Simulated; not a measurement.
Input (PBE0/def2-TZVP):

Input:
```yaml
crystal:
  periodic: [false, false, false]
  atoms:
    - {symbol: Ti, position_ang: [-0.00000000, -0.00000000, -0.42998028]}
    - {symbol: O, position_ang: [0.00000000, 0.00000000, 1.18244578]}
basis:
  gaussian:
    orbitals: def2-TZVP
hamiltonian:
  xc: {name: PBE0}
magnetization: {spin_polarized: true, initial_magnetization: 2}
relax: {f_tol: 0.003, max_steps: 100}
```

Output:

```
Functional definition: PBE0
integrals: 0.02 GiB planned
617 factors; their error is unknown
mean field: 0.24 GiB planned
mean field evaluation 1: about -25145.2107 eV, gradient 5.0e1 eV
mean field evaluation 2: about -24988.0583 eV, gradient 1.7e2 eV
mean field evaluation 4: about -25154.0488 eV, gradient 1.1e1 eV
mean field evaluation 8: about -25154.5387 eV, gradient 1.0e-1 eV
mean field evaluation 16: about -25154.6741 eV, gradient 4.8e-4 eV
mean field -25154.67411688 eV, -924.4172233450 hartree, gradient 4.3e-5 eV, S^2 2.017119; 3 other end points of the search recorded, 0 dependent functions left out
the calculation of the forces begins
reference -25154.67415042 eV, -924.4172245775 hartree; 16, 14 occupied and 60, 62 virtual orbitals, 617 factors
relax step   1: F+E_penalty+E_count = -25154.67411688 eV  Δ(F+E_penalty+E_count) = +0.000e0 eV  max|allowed force component| = 6.426e-1 eV/Å  Δτ_max = 0.0000 Å  (58 SCF iters, accepted)
these checks for a lower state are left out or cut short: starts, cluster_reference, orbital_swaps, neighbouring_geometries, increment
integrals: 0.02 GiB planned
617 factors; their error is unknown
mean field: 0.24 GiB planned
mean field evaluation 32: about -25154.6776 eV, gradient 2.1e-5 eV
mean field -25154.67764861 eV, -924.4173531336 hartree, gradient 2.0e-5 eV, S^2 2.016311; 0 other end points of the search recorded, 0 dependent functions left out
the calculation of the forces begins
reference -25154.67768207 eV, -924.4173543631 hartree; 16, 14 occupied and 60, 62 virtual orbitals, 617 factors
relax step   2: F+E_penalty+E_count = -25154.67764861 eV  Δ(F+E_penalty+E_count) = -3.532e-3 eV  max|allowed force component| = 2.643e-1 eV/Å  Δτ_max = 0.0039 Å  (42 SCF iters, accepted)
these checks for a lower state are left out or cut short: starts, cluster_reference, orbital_swaps, neighbouring_geometries, increment
integrals: 0.02 GiB planned
617 factors; their error is unknown
mean field: 0.24 GiB planned
mean field -25154.67834514 eV, -924.4173787305 hartree, gradient 2.0e-5 eV, S^2 2.015780; 0 other end points of the search recorded, 0 dependent functions left out
the calculation of the forces begins
reference -25154.67837854 eV, -924.4173799579 hartree; 16, 14 occupied and 60, 62 virtual orbitals, 617 factors
relax step   3: F+E_penalty+E_count = -25154.67834514 eV  Δ(F+E_penalty+E_count) = -6.965e-4 eV  max|allowed force component| = 5.332e-3 eV/Å  Δτ_max = 0.0027 Å  (41 SCF iters, accepted)
these checks for a lower state are left out or cut short: starts, cluster_reference, orbital_swaps, neighbouring_geometries, increment
integrals: 0.02 GiB planned
617 factors; their error is unknown
mean field: 0.24 GiB planned
mean field -25154.67834531 eV, -924.4173787369 hartree, gradient 2.1e-5 eV, S^2 2.015797; 0 other end points of the search recorded, 0 dependent functions left out
the calculation of the forces begins
reference -25154.67837871 eV, -924.4173799643 hartree; 16, 14 occupied and 60, 62 virtual orbitals, 617 factors
relax step   4: F+E_penalty+E_count = -25154.67834531 eV  Δ(F+E_penalty+E_count) = -1.728e-7 eV  max|allowed force component| = 3.290e-3 eV/Å  Δτ_max = 0.0001 Å  (27 SCF iters, accepted)
these checks for a lower state are left out or cut short: starts, cluster_reference, orbital_swaps, neighbouring_geometries, increment
integrals: 0.02 GiB planned
617 factors; their error is unknown
mean field: 0.24 GiB planned
mean field -25154.67834542 eV, -924.4173787408 hartree, gradient 2.2e-5 eV, S^2 2.015791; 0 other end points of the search recorded, 0 dependent functions left out
the calculation of the forces begins
reference -25154.67837882 eV, -924.4173799682 hartree; 16, 14 occupied and 60, 62 virtual orbitals, 617 factors
relax step   5: F+E_penalty+E_count = -25154.67834542 eV  Δ(F+E_penalty+E_count) = -1.061e-7 eV  max|allowed force component| = 2.546e-6 eV/Å  Δτ_max = 0.0000 Å  (27 SCF iters, accepted)
integrals: 0.02 GiB planned
617 factors; their error is unknown
mean field: 0.24 GiB planned
mean field evaluation 64: about -25154.5428 eV, gradient 1.0e-1 eV
mean field -25154.67834542 eV, -924.4173787408 hartree, gradient 2.2e-5 eV, S^2 2.015791; 2 other end points of the search recorded, 0 dependent functions left out
the calculation of the forces begins
reference -25154.67837882 eV, -924.4173799682 hartree; 16, 14 occupied and 60, 62 virtual orbitals, 617 factors
Total energy: -25154.67837882 eV, -924.4173799682 hartree
Atom 0 at    -0.000000     0.000000    -0.423471 Å, force     0.000000    -0.000000    -0.000003 eV/Å
Atom 1 at     0.000000    -0.000000     1.175937 Å, force    -0.000000     0.000000     0.000003 eV/Å
Dipole moment:    -0.000000     0.000000    -0.792557 e Å
```

The spin state was set by rule; other spins were not relaxed.
